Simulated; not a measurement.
Reactions of C₂H₁₀OSi₂ (`C[SiH2]C[SiH2]O`).

Gas-phase electronic energies from the program, PBE0-D4/def2-TZVP geometries. CCSD(T)/CBS adds triple-zeta CCSD(T) − MP2 to the extrapolated MP2 energy (def2 sets, frozen cores). This one scheme is used for every species. DFT in def2-TZVPP. B3LYP here is the variant with VWN-RPA as its local correlation; programs differ in this. For Ga, Ge outer-core shells are correlated without core-valence functions, which leaves a few kJ/mol of doubt a bond. Scalar relativity is left out up to krypton. One conformer a species, not always the lowest.

| reaction | B3LYP-D4 (kcal/mol) | ωB97X-V (kcal/mol) | r2SCAN-D4 (kcal/mol) | B2PLYP (kcal/mol) |
| --- | --- | --- | --- | --- |
| `C[SiH2]C[SiH2]O` + `C[BH][GeH3]` → `O[SiH2][BH][GeH3]` + `CC[SiH2]C` | 20.3 | 20.3 | 21.1 | 20.9 |
| `C[SiH2]C[SiH2]O` + `S[SiH](Cl)Cl` → `O[SiH2]S[SiH](Cl)Cl` + `C[SiH2]C` | -17.7 | -16.9 | -18.1 | -16.9 |
| `C[SiH2]C[SiH2]O` + NH₃ → `C[SiH2]N` + `C[SiH2]O` | -10.1 | -9.9 | -9.7 | -11.3 |
| `C[SiH2]C[SiH2]O` + `[OH][GaH][GeH3]` → `O[SiH2][GaH][OH]` + `C[SiH2][CH2][GeH3]` | 10.4 | 10.2 | 10.8 | 10.9 |
| `C[SiH2]C[SiH2]O` + `[NH2][GaH][OH]` → `[NH2][GaH][O][SiH2]O` + `C[SiH2]C` | -31.6 | -30.4 | -30.6 | -31.8 |
| `C[SiH2]C[SiH2]O` + `OB(O)S` → `C[SiH2]SB(O)O` + `C[SiH2]O` | -16.0 | -15.9 | -16.5 | -16.1 |
| `C[SiH2]C[SiH2]O` + `C1=C[SiH2]1` → `C[SiH2]C1=C[SiH2]1` + `C[SiH2]O` | -5.2 | -3.9 | -4.7 | -5.3 |
| `C[SiH2]C[SiH2]O` + H₂O → `OC[SiH2]O` + `C[SiH3]` | 27.0 | 27.0 | 28.3 | 26.9 |
| `C[SiH2]C[SiH2]O` + `CN[SiH2][AlH2]` → `O[SiH2]N[SiH2][AlH2]` + `CC[SiH2]C` | -23.9 | -23.6 | -23.6 | -24.6 |
| `C[SiH2]C[SiH2]O` + `ClC[SiH2][GeH3]` → `O[SiH2][SiH2]CCl` + `C[SiH2][CH2][GeH3]` | 10.7 | 10.5 | 11.2 | 10.8 |

**Question.** Give the CCSD(T)/CBS values in the same order. (An estimate is asked.)

**Answer.** The program gave: 20.7, -17.2, -9.4, 10.2, -30.2, -15.8, -4.3, 30.3, -24.5, 10.5 kcal/mol.

Largest T1 diagnostic: 0.014, for `O[SiH2][GaH][OH]`.

Wall-clock times of runs on species here (3 to 15 atoms): PBE0-D4/def2-TZVPP single point (26 runs), 0.2 to 5.5 s each on 2 to 4 threads, plus one NVIDIA H100 GPU for 4 of the runs; PBE0-D4/def2-TZVP vibrational analysis (17 runs), 0.8 s to 2.7 min each on 2 to 4 threads, plus one NVIDIA H100 GPU for one of the runs. They ran on various AMD EPYC, Arm Neoverse and Intel Xeon processors (where recorded). Some hosts and some GPUs were shared, and the program was a development build.
